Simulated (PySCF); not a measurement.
Point groups of optimised structures. Method: PBE0-D3(BJ)/def2-SVP geometry optimisation, gas phase (PySCF). The symmetry is that of the one conformer found, every atom within 0.08 Å of its image; none is proved a minimum here.

Task: Point group, rotor type and polarity of `[F:1][Ni:2]([F:3])([F:4])[F:5]` (triplet state)?

Result: D4h; oblate symmetric top; symmetry number 8; 16 operations, which sort the 5 atoms into 2 sets; dipole forbidden by symmetry (computed 0.01 D); heavy atoms equivalent by symmetry: F1/F3/F4/F5.

Task: What symmetry has Cu(NCMe)H, `[H][Cu]<-[N]#CC`?

Result: C3v; prolate symmetric top; symmetry number 3; 6 operations, which sort the 8 atoms into 6 sets; dipole 8.88 D, along the axis; A, B, C = 156300, 1599, 1599 MHz.

Task: What symmetry has `[CH3:1][CH2:2][CH:3]1[CH2:4][CH2:5][CH2:6][CH2:7][CH2:8]1` with C1–C2–C3–C4 171°, C2–C3–C4–C5 180°, C3–C4–C5–C6 -55°, C4–C5–C6–C7 55°, C5–C6–C7–C8 -55°?

Result: C1; asymmetric top; symmetry number 1; this conformer is chiral (no improper operation); dipole 0.03 D.

Run times: 3 timed runs behind this (PBE0-D3(BJ)/def2-SVP geometry optimisation; inputs of 5 to 24 atoms) needed 15 to 77 s of wall time each, on one thread of Arm Neoverse V2 (where recorded). Some hosts were shared with other jobs.
